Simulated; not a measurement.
C3H2F4 can be A, `FC1(F)CC1(F)F`, or B, `F/C=C/C(F)(F)F`.

Computed with an electronic-structure code on PBE0-D4/def2-TZVP structures; ΔE is electronic, products minus reactants. CCSD(T)/CBS is the MP2 limit (def2-TZVPP, def2-QZVPP) plus CCSD(T) − MP2 in def2-TZVPP, frozen cores. DFT in def2-TZVPP. B3LYP here is the variant with VWN-RPA as its local correlation; programs differ in this.

**Question.** Which isomer does CCSD(T)/CBS put lower? Give the gap. (An estimate is asked.)

**Answer.** The program gave: B, by 116.5 kJ/mol.

**Question.** Give E(B) − E(A) in kJ/mol with B3LYP, CCSD/def2-TZVPP, MP2/def2-TZVPP, r2SCAN-D4, PBE0-D4, BLYP-D4, PBE-D4. (An estimate is asked.)

**Answer.** Computed: B3LYP -116.8, CCSD/def2-TZVPP -115.1, MP2/def2-TZVPP -113.2, r2SCAN-D4 -107.9, PBE0-D4 -97.6, BLYP-D4 -120.7, PBE-D4 -100.5. None reverses the order clearly.

**Question.** Does the order hold for the free energy at 298.15 K (harmonic terms from PBE0-D4)? (An estimate is asked.)

**Answer.** Computed: Yes: G(B) − G(A) = -120.4 kJ/mol.

Largest T1 diagnostic: 0.012.

Leaving LDA and LC-ωPBE aside and taking each functional with its dispersion term where it has one, the values spread over 23.0 kJ/mol, from BLYP-D4 to PBE0-D4. LDA lies +11.3 kJ/mol from PBE without D4. In def2-TZVPP, CCSD(T) changes the Hartree–Fock value by +10.9 kJ/mol (the triples alone add −1.4 kJ/mol) and MP2 changes it by +14.2 kJ/mol.

Wall times of runs on species here (9 atoms): BLYP-D4/def2-TZVPP single point (2 runs), 1.9 to 2.7 s each on 2 to 4 threads; CCSD(T)/def2-TZVPP single point (2 runs), 4.6 s to 5.4 min each on 2 to 4 threads, plus one NVIDIA H100 GPU for one of the runs. The processor was Arm Neoverse V1 (where recorded). Some hosts and some GPUs were shared, so the times are rough. The program was a development build.
